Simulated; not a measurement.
Harmonic frequencies (cm⁻¹) at PBE0-D4/def2-TZVP from the program: 60, 77, 126, 217, 273, 326, 367, 444, 479, 515, 537, 571, 599, 622, 628, 723, 760, 773, 814, 896, 927, 943, 947, 1093, 1339, 1930, 1938, 1945, 2208, 2213, 2216, 2239, 3125.

Q: Which molecule is it?
A. `C[Si]1([SiH3])[BH][AlH]1`
B. `B[SiH](C)[SiH3]`
C. `C=C1C[SiH2]1`
D. `[AlH2][CH]1[SiH2]B1[SiH3]`

A: D.

Wall times of runs on species here: PBE0-D4/def2-TZVP vibrational analysis (4 runs), 2.2 to 3.9 min each. They ran on 2 to 4 threads of Arm Neoverse V1 or Arm Neoverse V2 (where recorded). Some shared hosts; development build.
